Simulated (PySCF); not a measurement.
Family: O-capped tin trimers [(RSn)3O(OH)3(HCO2)3]+. Gas-phase values, no solvent. Each species was relaxed from one start; no search for lower structures was made at this level. In the def2 sets, heavy atoms carry core potentials.

The vertical electron affinity (Delta-SCF) from two functionals at the same geometries (PBE0-D3(BJ)/def2-SVP), both in PySCF: PBE-D3(BJ)/def2-SVP and ωB97X-D3(BJ)/def2-SVP. Delta-SCF ions had no search for a lower state. 

```csv
species,PBE-D3(BJ)/def2-SVP (eV)
R = CH3 ([(CH3Sn)3O(OH)3(HCO2)3]+),3.19
R = i-C3H7 ([(i-C3H7Sn)3O(OH)3(HCO2)3]+),3.21
R = CF3 ([(CF3Sn)3O(OH)3(HCO2)3]+),4.05
R = CF3CH2 ([(CF3CH2Sn)3O(OH)3(HCO2)3]+),3.56
```

Task: What does ωB97X-D3(BJ)/def2-SVP give for each?

Result: 
- R = CH3 ([(CH3Sn)3O(OH)3(HCO2)3]+): 2.29
- R = i-C3H7 ([(i-C3H7Sn)3O(OH)3(HCO2)3]+): 2.39
- R = CF3 ([(CF3Sn)3O(OH)3(HCO2)3]+): 3.38
- R = CF3CH2 ([(CF3CH2Sn)3O(OH)3(HCO2)3]+): 2.73
Over these rows, drawn at random from the members with no instability flagged (it was tested for open shells, ions and some series alone), PBE minus ωB97X-D3(BJ): mean +0.81 eV, from +0.67 eV to +0.89 eV.
